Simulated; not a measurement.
The numbers below are computed, except where a source is named.
Ba, 56 electrons, occupied as [Xe] 6s2. Level of theory: Dirac Kohn-Sham, BLYP, spin-unpolarised, spherical densities, finite nucleus; Fermi nuclear charge, rms radius 4.8378 fm (a radial shooting solver on a logarithmic mesh with Libxc functionals).

Normalised radial functions P(r) = r R(r) (large component), r in bohr:

| r | 5p1/2 | 5d5/2 |
|---|---|---|
| 0.004931 | 0.0134 | 0.0001 |
| 0.006736 | 0.0212 | 0.0002 |
| 0.00913 | 0.0330 | 0.0004 |
| 0.01247 | 0.0513 | 0.0009 |
| 0.01704 | 0.0780 | 0.0022 |
| 0.02328 | 0.1137 | 0.0049 |
| 0.03155 | 0.1535 | 0.0105 |
| 0.0431 | 0.1879 | 0.0216 |
| 0.05888 | 0.1910 | 0.0416 |
| 0.08044 | 0.1300 | 0.0728 |
| 0.109 | -0.0081 | 0.1109 |
| 0.1489 | -0.1900 | 0.1419 |
| 0.2035 | -0.2865 | 0.1334 |
| 0.278 | -0.1543 | 0.0540 |
| 0.3767 | 0.1734 | -0.0833 |
| 0.5147 | 0.4280 | -0.2090 |
| 0.7031 | 0.2698 | -0.2076 |
| 0.9529 | -0.2464 | -0.0411 |
| 1.302 | -0.7342 | 0.2240 |
| 1.779 | -0.8302 | 0.4524 |
| 2.43 | -0.5708 | 0.5474 |
| 3.293 | -0.2599 | 0.5088 |
| 4.499 | -0.0727 | 0.3878 |
| 6.146 | -0.0113 | 0.2392 |
| 8.396 | -0.0008 | 0.1123 |
| 11.38 | 0.0000 | 0.0385 |
| 15.55 | 0.0000 | 0.0083 |

5p1/2: eigenvalue -19.893 eV, 3 radial nodes at r = 0.107, 0.324, 0.835 bohr, <r> = 1.87 bohr, 90 % of the charge inside 2.74 bohr. 5d5/2 (empty): eigenvalue -1.791 eV, 2 radial nodes at r = 0.316, 1.00 bohr, <r> = 3.61 bohr, 90 % of the charge inside 5.90 bohr.

Timing: the calculation behind this took 0.19 s of wall time on one thread (processor not recorded).
